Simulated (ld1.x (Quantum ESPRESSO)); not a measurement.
## How hard is this rhodium (Rh) ultrasoft potential?

* Element: rhodium (Rh)
* Generator: ld1.x (Quantum ESPRESSO) 7.5
* Type: ultrasoft
* Functional: PBE
* Relativity: scalar-relativistic
* Frozen core: [Ar] 3d10
* Valence charge: 17
* Reference configuration: 4s2 4p6 4d8.5 5s0.5 5p0
* Partial waves: 4s (bound): rcut 1.65, rcutus 2.10 bohr; 5s (bound): rcut 1.65, rcutus 2.10 bohr; 4p (bound): rcut 1.45, rcutus 1.70 bohr; 5p (bound, empty): rcut 1.45, rcutus 1.70 bohr; 4d (bound): rcut 1.90, rcutus 2.40 bohr; 4d channel at 2.05 Ry: rcut 1.90, rcutus 2.40 bohr
* Local potential: all-electron potential smoothed inside 2.40 bohr (lloc = -1)
* Core correction: none
* Augmentation charge: PSQ, radius 1.55 bohr

The pseudo-atom Hamiltonian at the reference potential is diagonalised in spherical Bessel functions j_l(qr) that vanish at 20 bohr, with q² up to the cutoff. All-electron valence levels (Ry): 4s -5.9442, 5s -0.2804, 4p -3.5914, 5p -0.0464, 4d -0.3461.

**Question.** How do the lowest levels (Ry) of each channel move with the cutoff, and are there ghosts?

**Answer.**

| cutoff (Ry) | s #1 | s #2 | s #3 | p #1 | p #2 | d #1 | d #2 | f #1 | f #2 | Σ f·Δε (mRy) |
| --- | --- | --- | --- | --- | --- | --- | --- | --- | --- | --- |
| 8 | -5.9165 | -0.1779 | 0.0257 | -2.8804 | -0.0196 | -0.0293 | 0.0661 | 0.1096 | 0.2352 | 7068.4 |
| 15 | -5.9436 | -0.2375 | 0.0176 | -3.5020 | -0.0326 | -0.3392 | 0.0614 | 0.1096 | 0.2352 | 620.4 |
| 21 | -5.9440 | -0.2781 | 0.0129 | -3.5724 | -0.0362 | -0.3460 | 0.0614 | 0.1096 | 0.2352 | 119.8 |
| 35 | -5.9442 | -0.2807 | 0.0126 | -3.5907 | -0.0445 | -0.3463 | 0.0614 | 0.1096 | 0.2352 | 5.3 |
| 45 | -5.9442 | -0.2810 | 0.0126 | -3.5911 | -0.0462 | -0.3463 | 0.0614 | 0.1096 | 0.2352 | 1.9 |
| 60 | -5.9442 | -0.2810 | 0.0126 | -3.5914 | -0.0463 | -0.3463 | 0.0614 | 0.1096 | 0.2352 | 0.5 |
| 400 | -5.9442 | -0.2811 | 0.0126 | -3.5915 | -0.0464 | -0.3463 | 0.0614 | 0.1096 | 0.2352 | 0.0 |

Result: no extra level below or beside the all-electron valence levels (s, p, d, f tested); 10 mRy is reached at 30 Ry and 1 mRy at 50 Ry.

Test run stopped at test 3 of 7 (negative rho), 1 before it not solved.

Run time: the run behind this needed 3.3 s on one thread (processor not recorded).
